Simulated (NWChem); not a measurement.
|  | SMILES | formula | geometry optimised at |
|---|---|---|---|
| A | [F][Zr]([F])([F])[F] | ZrF4 | PBE0/def2-SVP |
| B | [Cl][Be][SeH] | BeHSeCl | PBE0/def2-SVP |
| C | [Cl][Zn][SeH] | ZnHSeCl | PBE0/def2-SVP |
| D | Cl[Se][SeH] | HSe2Cl | PBE0/def2-SVP |

Rank by vertical ionisation energy (ΔSCF), lowest first, as NWChem gives it at PBE0/def2-SVP; def2 core potentials past Kr. Flexible species stand in one conformer each, which need not be the lowest.

D (9.21 eV), C (9.51 eV), B (9.82 eV), A (14.48 eV)
